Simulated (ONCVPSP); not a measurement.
**Plane-wave convergence, ONCV potential for Ac**

ONCVPSP 4.0.1 input, shortened (lines: element, Z, core and valence counts, functional; n l f; lmax; l rc ep ncon nbas qcut; lloc lpopt rc5 dvloc0; l nproj debl; icmod fcfact rcfact), PBE, scalar-relativistic:

```
  Ac 89.00   12    5        4      upf
    1    0    2.00
    2    0    2.00
    2    1    6.00
    3    0    2.00
    3    1    6.00
    3    2   10.00
    4    0    2.00
    4    1    6.00
    4    2   10.00
    4    3   14.00
    5    0    2.00
    5    1    6.00
    5    2   10.00
    6    0    2.00
    6    1    6.00
    6    2    1.00
    7    0    2.00
    3
    0    2.85    0.00    3    6    3.50
    1    2.75    0.00    5   10    5.80
    2    1.55    0.00    3    8    9.50
    3    2.40    0.34    5    9    5.00
    4    5    1.30    0.00
    0    2    1.30
    1    2    0.90
    2    2    2.40
    3    2    2.70
    1    0.45    0.00
```

In the f channel the program set the typed energies aside and used 0.001, 2.701 Ha.

Problem. For each optimised wave give the share of its norm inside rc, the residual kinetic energy above qcut (Ha) and the cutoffs (Ha) for errors of 10, 1, 0.1 and 0.01 mHa per electron.

Solution.

```json
{"wave": "6s", "norm inside rc": "0.981", "residual KE": "1.6e-05", "10 mHa": "1.9", "1 mHa": "2.7", "0.1 mHa": "4.9", "0.01 mHa": "10.0"}
{"wave": "7s", "norm inside rc": "0.129", "residual KE": "7.1e-05", "10 mHa": "1.6", "1 mHa": "3.3", "0.1 mHa": "5.9", "0.01 mHa": "15.2"}
{"wave": "6p", "norm inside rc": "0.881", "residual KE": "2.4e-07", "10 mHa": "7.2", "1 mHa": "10.4", "0.1 mHa": "12.7", "0.01 mHa": "14.3"}
{"wave": "p projector 2", "norm inside rc": "0.133", "residual KE": "2.2e-07", "10 mHa": "6.2", "1 mHa": "10.0", "0.1 mHa": "12.5", "0.01 mHa": "14.3"}
{"wave": "5d", "norm inside rc": "0.946", "residual KE": "1.7e-06", "10 mHa": "28.6", "1 mHa": "34.2", "0.1 mHa": "38.6", "0.01 mHa": "42.3"}
{"wave": "6d", "norm inside rc": "0.040", "residual KE": "5.6e-07", "10 mHa": "22.5", "1 mHa": "29.9", "0.1 mHa": "35.9", "0.01 mHa": "40.4"}
{"wave": "f projector 1", "norm inside rc": "0.694", "residual KE": "2.3e-02", "10 mHa": "18.9", "1 mHa": "52.9", "0.1 mHa": "77.7", "0.01 mHa": "not reached"}
{"wave": "f projector 2", "norm inside rc": "0.186", "residual KE": "1.6e-01", "10 mHa": "37.8", "1 mHa": "67.3", "0.1 mHa": "74.7", "0.01 mHa": "82.7"}
```

The occupied waves need 34 Ha and 39 Ha for 1 and 0.1 mHa. Note: ghosts flagged at negative energy: s at -115.7 eV, p at -13.6 eV; GHOST(+) flagged for f at 68.1 eV. A true bound ghost makes a file unfit for plane-wave use. 1 of 4 tests not solved or not reliable.

Timing: the ONCVPSP run behind this needed 7.1 s of wall time on one thread (processor not recorded).
